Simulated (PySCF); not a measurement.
Ground-state electric properties of a mixed set of molecules.

All values: wB97X-D/def2-SVPD (PySCF) at GFN2-xTB geometries, gas phase, one conformer each. Core orbitals are frozen in the response; Δα² is half the sum of the squared differences of the principal polarisabilities.

**Question.** Rank by HOMO–LUMO gap, highest first.
A. `ClC(CO)(Cl)Cl`
B. `C=C(OC)C(C)=O`
C. `C[C@H](F)[SiH2][SiH2][SiH3]`
D. `CCc1ccccc1`

**Answer.** A (11.57 eV), C (11.00 eV), D (10.34 eV), B (9.35 eV).

**Question.** Rank by dipole moment, highest first.
A. `[OH:1][C@H:2]1[CH:3]=[CH:4][CH2:5][O:6][CH2:7]1` with H–O1–C2–C3 -71°, O1–C2–C3–C4 101°, C3–C4–C5–O6 -13°, C4–C5–O6–C7 46°, C5–O6–C7–C2 -67°
B. `[CH3:1][CH2:2][c:3]1[cH:4][cH:5][cH:6][cH:7][cH:8]1` with C1–C2–C3–C4 -89° (ethylbenzene)
C. `[OH:1][CH2:2][C:3]([Cl:4])([Cl:5])[Cl:6]` with H–O1–C2–C3 -59°
D. `[CH3:1][C@H:2]([F:3])[SiH2:4][SiH2:5][SiH3:6]` with C1–C2–Si4–Si5 78°, C2–Si4–Si5–Si6 -26°
E. `[CH2:1]=[C:2]([O:3][CH3:4])[C:5]([CH3:6])=[O:7]` with C1–C2–O3–C4 0°, C1–C2–C5–C6 180°

**Answer.** E (3.66 D), A (2.24 D), D (1.47 D), C (1.29 D), B (0.41 D).

**Question.** Rank by mean static polarisability, highest first.
A. `ClC(CO)(Cl)Cl`
B. `O[C@H]1C=CCOC1`
C. `C=C(OC)C(C)=O`
D. `CCC1=CC=CC=C1`
E. `C[C@H](F)[SiH2][SiH2][SiH3]`

**Answer.** E (16.63 Å³), D (13.48 Å³), A (10.50 Å³), C (10.15 Å³), B (9.63 Å³).

All values together:

```csv
SMILES,formula,μ (D),HOMO (eV),LUMO (eV),α (Å³),Δα (Å³),electrons,α per electron (Å³)
CCc1ccccc1,C8H10,0.41,-8.74,1.60,13.48,6.46,58,0.232
C=C(OC)C(C)=O,C5H8O2,3.66,-9.01,0.34,10.15,4.22,54,0.188
OCC(Cl)(Cl)Cl,C2H3Cl3O,1.29,-10.75,0.82,10.50,1.29,74,0.142
O[C@H]1C=CCOC1,C5H8O2,2.24,-9.16,1.80,9.63,2.69,54,0.178
C[C@H](F)[SiH2][SiH2][SiH3],C2H11FSi3,1.47,-9.95,1.05,16.63,4.50,74,0.225
```

Conformers: `[CH3:1][CH2:2][c:3]1[cH:4][cH:5][cH:6][cH:7][cH:8]1` with C1–C2–C3–C4 -89°; `[CH2:1]=[C:2]([O:3][CH3:4])[C:5]([CH3:6])=[O:7]` with C1–C2–O3–C4 0°, C1–C2–C5–C6 180°; `[OH:1][CH2:2][C:3]([Cl:4])([Cl:5])[Cl:6]` with H–O1–C2–C3 -59°; `[OH:1][C@H:2]1[CH:3]=[CH:4][CH2:5][O:6][CH2:7]1` with H–O1–C2–C3 -71°, O1–C2–C3–C4 101°, C3–C4–C5–O6 -13°, C4–C5–O6–C7 46°, C5–O6–C7–C2 -67°; `[CH3:1][C@H:2]([F:3])[SiH2:4][SiH2:5][SiH3:6]` with C1–C2–Si4–Si5 78°, C2–Si4–Si5–Si6 -26°.

Timing: 5 timed runs behind this (TDDFT wB97X-D/def2-SVPD; inputs of 9 to 18 atoms) took 21 to 89 s of wall time each (median 72 s), on one thread of Arm Neoverse N1 (where recorded). Some hosts were shared with other jobs, which can slow a run.
